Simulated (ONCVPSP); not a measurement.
# Scattering properties, ONCV potential for Bi (Z = 83)

```json
{
  "Element": "bismuth (Bi)",
  "Generator": "ONCVPSP 4.0.1",
  "Type": "optimised norm-conserving Vanderbilt (ONCV)",
  "Functional": "PBE",
  "Relativity": "scalar-relativistic",
  "Frozen core": "[Xe] 4f14",
  "Valence charge": "15",
  "Reference configuration": "5d10 6s2 6p3",
  "Partial waves": "6s: rc 1.95 bohr, ncon 3, nbas 6, qcut 3.4 1/bohr, 2 projectors, debl 2 Ha; 6p: rc 2.10 bohr, ncon 3, nbas 6, qcut 4.1 1/bohr, 3 projectors, debl 3 Ha; 5d: rc 2.00 bohr, ncon 3, nbas 7, qcut 6.8 1/bohr, 1 projector",
  "Local potential": "polynomial inside 1.80 bohr (lpopt 5, dvloc0 3 Ha)",
  "Core correction": "none"
}
```

The phase is arctan(r·R′/R) of the radial function R(r), unwrapped; energies in Ha, scanned from -2 to 5 Ha. A pole is an energy at which the radial function vanishes at the test radius. The pseudo phase is shifted by a multiple of π to meet the all-electron one at the reference energy, and phase errors are pseudo minus all-electron; the curves can meet again beyond the range given. Levels narrower than the energy grid can be missing from the lists of poles.

```json
{"channel": "s", "radius (bohr)": "1.97", "reference energy (Ha)": "-0.53", "poles, all-electron": "1.66", "poles, pseudo": "1.65, 3.17", "unbroken range about the reference energy with phases within 0.05 rad": "below 3.0", "phase error 1 Ha above the reference energy (rad)": "-0.000"}
{"channel": "p", "radius (bohr)": "2.13", "reference energy (Ha)": "-0.17", "poles, all-electron": "2.28", "poles, pseudo": "2.28", "unbroken range about the reference energy with phases within 0.05 rad": "the whole range", "phase error 1 Ha above the reference energy (rad)": "-0.001"}
{"channel": "d", "radius (bohr)": "2.03", "reference energy (Ha)": "-1.00", "poles, all-electron": "-0.72, 4.91", "poles, pseudo": "-0.71", "unbroken range about the reference energy with phases within 0.05 rad": "below 0.4", "phase error 1 Ha above the reference energy (rad)": "+0.025"}
```

Note: no bound ghost flagged; GHOST(+) flagged for s at 85.4 eV.

Phases in the s channel:

| E (Ha) | all-electron | pseudo |
| --- | --- | --- |
| -1.98 | 0.981 | 0.978 |
| -1.62 | 0.767 | 0.764 |
| -1.26 | 0.339 | 0.337 |
| -0.90 | -0.355 | -0.356 |
| -0.54 | -0.900 | -0.900 |
| -0.18 | -1.177 | -1.177 |
| 0.18 | -1.326 | -1.326 |
| 0.54 | -1.417 | -1.417 |
| 0.90 | -1.480 | -1.480 |
| 1.26 | -1.528 | -1.528 |
| 1.62 | -1.567 | -1.567 |
| 1.98 | -1.602 | -1.603 |
| 2.34 | -1.636 | -1.637 |
| 2.70 | -1.670 | -1.679 |
| 3.06 | -1.708 | -1.873 |
| 3.42 | -1.755 | -4.848 |
| 3.78 | -1.816 | -4.912 |
| 4.14 | -1.909 | -4.988 |
| 4.50 | -2.070 | -5.106 |
| 4.86 | -2.410 | -5.331 |

The ONCVPSP run behind this took 4.8 s on one thread (processor not recorded).
